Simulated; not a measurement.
Reactions of `CSC=S`.

Program: an electronic-structure code. Geometries: PBE0-D4/def2-TZVP. ΔE: electronic, gas phase. CCSD(T)/CBS adds triple-zeta CCSD(T) − MP2 to the extrapolated MP2 energy (def2 sets, frozen cores). This one scheme is used for every species, atoms too. Functionals use def2-TZVPP. B3LYP here is the variant with VWN-RPA as its local correlation; programs differ in this. Open shells (•) are unrestricted, without spin–orbit coupling. Spin–orbit coupling would lower the free atoms: a little for C, S. Elements past krypton have def2 core potentials. Bonds to In are less sure, by a few kJ/mol each and by 10 to 20 or more in all where they break to atoms, as the def2 sets lack core-valence functions. One conformer a species, not always the lowest.

| reaction | B3LYP-D4 (kJ/mol) | HF/CBS(def2) (kJ/mol) | MP2/CBS(def2) (kJ/mol) | CCSD(T)/CBS(def2) (kJ/mol) |
| --- | --- | --- | --- | --- |
| `CSC=S` + SiH₄ → `[SiH3]C=S` + CH₃SH | 22 | -2 | 18 | 9 |
| `CSC=S` + `[NH2][InH2]` → `S=C[NH][InH2]` + CH₃SH | -41 | -64 | -32 | -37 |
| `CSC=S` → `[CH2]` (triplet) + `S=CS` | 427 | 283 | 448 | 433 |
| `CSC=S` + `CNC(C)=O` → dimethylacetamide + `S=CS` | 27 | 31 | 28 | 26 |
| `CSC=S` → `CC1SS1` | 1 | -5 | -27 | -17 |
| `CSC=S` → `C=C(S)S` | 25 | 14 | 23 | 20 |
| `CSC=S` + `C[SiH2]SS` → `C[SiH2]SSC` + `S=CS` | -8 | -4 | -9 | -8 |
| `CSC=S` → `C1CSS1` | 23 | 9 | 6 | 5 |
| `CSC=S` → 2 C• + 4 H• + 2 S• | 2879 | 2011 | 2930 | 2874 |

Largest T1 diagnostic: 0.018, for `S=C[NH][InH2]`.

Wall-clock times of runs on species here (3 to 15 atoms): PBE0-D4/def2-TZVPP single point (15 runs), 0.35 to 11 s each on 2 to 4 threads, plus one NVIDIA H100 GPU for 2 of the runs; PBE0-D4/def2-TZVP vibrational analysis (14 runs), 1.9 s to 5.4 min each on 2 to 4 threads, plus one NVIDIA H100 GPU for 2 of the runs. They ran on various AMD EPYC, Arm Neoverse and Intel Xeon processors (where recorded). Some hosts and some GPUs were shared, and the program was a development build.
